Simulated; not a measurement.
The structure below was handed to an optimiser as a first guess. SbBr2, multiplicity 2.

```xyz
3

Sb     0.9532     0.5053     0.2919
Br    -0.8436     1.1328    -1.3600
Br    -0.1096    -1.6381     1.0681
```
Charge 0, spin multiplicity 2.

### Question
What does the optimisation end at, by PBE0/def2-TZVP with def2 ECPs, unrestricted?

### Answer
After 5 energy evaluations the energy has fallen by 0.32 kcal/mol and the intended bonds are there, in a shape that is bent, 100°. The end point (C2v): minimum.

Final distances Sb1–Br2 2.494 Å, Sb1–Br3 2.494 Å; angles at Sb1 100°.

No other multiplicity that converged ends lower. At the end point <S²> = 0.75. Spin–orbit coupling is left out, which matters for heavy atoms. Bonds are judged by distance (1.2 times the sum of covalent radii, 1.32 for bridging hydrogen, 1.5 where pieces are held stiffly; atoms across a flat four-ring of two O, N, S or halogen bridges, and doubly bridged s-block atoms, are not joined).
